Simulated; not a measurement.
`C/N=[C](\C)[GaH2]` + `CCN` → `CC[NH][GaH2]` + `C/C=N/C`  (ligand exchange at a Ga–C bond)

Gas-phase electronic energies from the program, PBE0-D4/def2-TZVP geometries. CBS: MP2 limit from def2 TZ/QZ plus the TZ coupled-cluster correction, frozen cores. Double bonds are as drawn, so ΔE can hold a change between cis and trans. Functionals use def2-TZVPP. For Ga outer-core shells are correlated without core-valence functions, which leaves a few kJ/mol of doubt a bond. Scalar relativity is left out up to krypton. One conformer a species, not always the lowest.

Question: Is it downhill or uphill in electronic energy at CCSD(T)/CBS, and by how much? (Best estimate.)

Answer: Computed: Downhill: ΔE = -0.95 eV.

Question: What do these levels give: B2PLYP, HF/def2-TZVPP, CCSD(T)/def2-TZVPP, MP2/def2-QZVPP, HF/CBS(def2), CCSD/CBS(def2)? (Best estimate.)

Answer: Computed: B2PLYP -1.00, HF/def2-TZVPP -1.01, CCSD(T)/def2-TZVPP -0.97, MP2/def2-QZVPP -0.98, HF/CBS(def2) -1.02, CCSD/CBS(def2) -0.96 eV.

Largest T1 diagnostic among the species: 0.014.

The D4 term adds +0.03 eV with B3LYP and +0.02 eV with PBE0; it sums over pairs of atoms, weighted by their polarisabilities, and B3LYP, whose exchange is more repulsive, gets the larger term.

B3LYP here is the variant with VWN-RPA as its local correlation; programs differ in this.

Wall times of runs on species here (10 to 13 atoms): PBE0-D4/def2-TZVPP single point (4 runs), 1.2 to 6 s each on 2 to 4 threads, plus one NVIDIA H100 GPU for one of the runs; PBE0-D4/def2-TZVP vibrational analysis (3 runs), 47 s to 5.7 min each on 2 to 4 threads. They ran on various AMD EPYC, Arm Neoverse and Intel Xeon processors (where recorded). Some hosts and some GPUs were shared, and the program was a development build.
